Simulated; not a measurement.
Input (RPA@PBE/def2-QZVPP): A basis named .json is the Basis Set Exchange file of that set.

Input:
```yaml
crystal:
  periodic: [false, false, false]
  atoms:
    - {symbol: Hg, position_ang: [-0.01061755, -0.20315876, -0.26076736]}
    - {symbol: Br, position_ang: [-0.25589637, 2.37141681, -1.35770337]}
    - {symbol: Br, position_ang: [0.28016507, -1.90705393, 1.95374305]}
basis:
  gaussian:
    orbitals: def2-QZVPP.json
hamiltonian:
  xc: pbe
total_charge: -1
magnetization: {spin_polarized: true, initial_magnetization: 1}
correlation: {method: rpa, electrons: outside_noble_gas}
```

End of the output:

```
WARN dft: RAYON_NUM_THREADS=1 ignored (pool sized by the plan → 1); use --threads N
Functional definition: PBE
integrals: 0.91 GiB planned
1774 factors; integrals over basis functions are off by at most 4.4e-4 eV
mean field: 1.46 GiB planned
mean field evaluation 1: about -144255.4583 eV, gradient 2.2e1 eV
mean field evaluation 2: about -144255.4484 eV, gradient 2.2e1 eV
mean field evaluation 4: about -144256.4791 eV, gradient 5.0e0 eV
mean field evaluation 8: about -144256.5444 eV, gradient 1.6e-1 eV
mean field evaluation 16: about -144256.5445 eV, gradient 3.4e-4 eV
mean field -144256.54453054 eV, -5301.3302308995 hartree, gradient 5.5e-6 eV, S^2 0.751377; 0 other end points of the search recorded, 0 dependent functions left out
32 core orbitals not correlated
reference -144152.98418438 eV, -5297.5244583740 hartree; 14, 13 occupied and 220, 221 virtual orbitals, 1774 factors
Total energy: -144186.00368094 eV, -5298.7379024912 hartree
```
